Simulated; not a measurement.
Calculated with an electronic-structure code (gas phase, PBE0-D4/def2-TZVP geometries, no zero-point term in ΔE). CBS: MP2 limit from def2 TZ/QZ plus the TZ coupled-cluster correction, frozen cores. This one scheme is used for every species. For Ge outer-core shells are correlated without core-valence functions, which leaves a few kJ/mol of doubt a bond. Scalar relativity is left out up to krypton. One conformer a species, not always the lowest.

Reaction (ligand exchange at the Si–O bond): `COB(S)O[SiH3]` + `[OH][GeH2][F]` → `[F][GeH2][O][SiH3]` + `COB(O)S`

| species | HF/def2-TZVPP energy (Eh) |
| --- | --- |
| `COB(S)O[SiH3]` | -903.10561 |
| `[OH][GeH2][F]` | -2251.56042 |
| `[F][GeH2][O][SiH3]` | -2541.71457 |
| `COB(O)S` | -612.95776 |

Task: Work out ΔE.

Result: ΔE = (-2541.71457) + (-612.95776) − (-903.10561) − (-2251.56042) = -0.00630 Eh = -4.0 kcal/mol. CCSD(T)/CBS gives -3.1 kcal/mol.

Largest T1 diagnostic among the species: 0.012.

Wall times of runs on species here: PBE0-D4/def2-TZVP vibrational analysis (2 runs), 44 to 96 s each. They ran on 2 to 4 threads of AMD EPYC 7R13 (where recorded). Some shared hosts; development build.
